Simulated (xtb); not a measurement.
tetrasilane (H10Si4), singlet, at a GFN2-xTB geometry. Base run: GFN1-xTB (xtb).

Geometry (Å):
```xyz
14

Si     2.1258    -0.9799     0.9521
Si     1.0898     0.9838     0.3043
Si    -0.7504     0.7036    -1.0908
Si    -2.4444    -0.6042    -0.2138
H      3.2846    -0.8036     1.8296
H      1.1931    -1.8520     1.6720
H      2.6000    -1.7449    -0.2045
H      2.0788     1.8924    -0.2993
H      0.6574     1.7231     1.5037
H     -0.2881     0.1127    -2.3594
H     -1.2952     2.0036    -1.5166
H     -2.9603    -0.0467     1.0396
H     -3.6031    -0.7798    -1.0915
H     -1.9579    -1.9508     0.1005
```
Charge 0, spin multiplicity 1.
All else is at xtb's defaults.
Base energy -12.77326 Eh.

Each row names what was changed in the base input (with any setting that the change needs).

```tsv
change	ΔE vs base (kcal/mol)	SCF cycles	dipole (D)
base	0.000	9	0.09
charge = 1; multiplicity = 2	304.4	11	-
charge = 1; multiplicity = 4	390.9	11	-
charge = 2; multiplicity = 1	699.9	11	-
charge = 0; multiplicity = 3	81.2	9	0.93
charge = 0; multiplicity = 5	182.4	12	0.68
charge = -1; multiplicity = 2	-127.9	10	-
```

All states are at the same geometry, so the differences are vertical. In GFN-xTB differences between charges lack an empirical shift and aren't ionisation energies, and spin states lack spin polarisation.
